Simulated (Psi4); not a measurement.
Psi4 was given this input:
```
memory 2 GB

molecule mol {
0 1
C     0.020264    0.758340    0.007480
C    -0.020264   -0.758340   -0.007480
O     1.039602    1.385374    0.031588
H    -0.979080    1.228412   -0.005972
O    -1.039602   -1.385374   -0.031588
H     0.979080   -1.228412    0.005972
}

set {
  basis def2-tzvp
  reference rks
}

energy('b97m-v')
print_variables()
```

What does this run give for the dipole moment, number of basis functions, nuclear repulsion energy, total energy?


```
Item                              Value
-------------------------  ------------
dipole moment                    0.00 D
number of basis functions           136
nuclear repulsion energy    102.2268 Eh
total energy               -227.8700 Eh
```
